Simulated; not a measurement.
Values are calculated unless marked as measured or tabulated.
Zr10+, 30 electrons, occupied as [Ar] 3d10 4s2 (the NIST ground configuration).

Code: a radial shooting solver on a logarithmic mesh with Libxc functionals. Model: scalar-relativistic Kohn-Sham, BLYP, spin-polarised, spherical densities, finite nucleus; Fermi nuclear charge, rms radius 4.2694 fm.

Energy parts (Ry):
total: -7137.33799
kinetic: 7340.76824
electron-nucleus: -16781.07837
Hartree: 2520.85386
exchange-correlation: -217.88173

Orbitals (lengths in bohr, moments of r in powers of bohr; r(90%) holds 90 % of the orbital's charge):
\begin{tabular}{lrrrr}
orbital & occ. & eigenvalue (Ry) & <r> & r(90%) \\ \hline
1s & 2 & -1324.074 & 0.03706 & 0.0664 \\
2s & 2 & -194.9390 & 0.1625 & 0.251 \\
2p & 6 & -175.3577 & 0.1416 & 0.231 \\
3s & 2 & -42.68689 & 0.4561 & 0.674 \\
3p & 6 & -36.28781 & 0.4585 & 0.693 \\
3d & 10 & -25.78835 & 0.4447 & 0.712 \\
4s & 2 & -15.19646 & 1.075 & 1.53 \\
4p & 0 & -13.25048 & 1.142 & 1.64 \\
4d & 0 & -10.24696 & 1.281 & 1.88 \\
4f & 0 & -7.42233 & 1.482 & 2.20 \\
5s & 0 & -7.88115 & 1.998 & 2.78 \\
\end{tabular}

The highest occupied level is 4s at -206.76 eV. For comparison, the ionisation energy in NIST's Atomic Spectra Database is 214.9 eV (semi-empirical). In exact Kohn-Sham theory the highest level is minus the ionisation energy, but local and semilocal functionals leave it too shallow, through self-interaction and a potential that decays too fast; potentials with the right tail come closer. The density falls to 0.001 e/bohr^3 at r = 2.15 bohr. Summed over all electrons, <r^2> = 7.128 bohr^2, which gives a Langevin (diamagnetic) susceptibility term of -5.65 x 10^-6 cm^3/mol. The electron density at the nucleus is 7.621e+04 e/bohr^3 (large components only).

Run time: the run behind this took 0.19 s on one thread (processor not recorded).
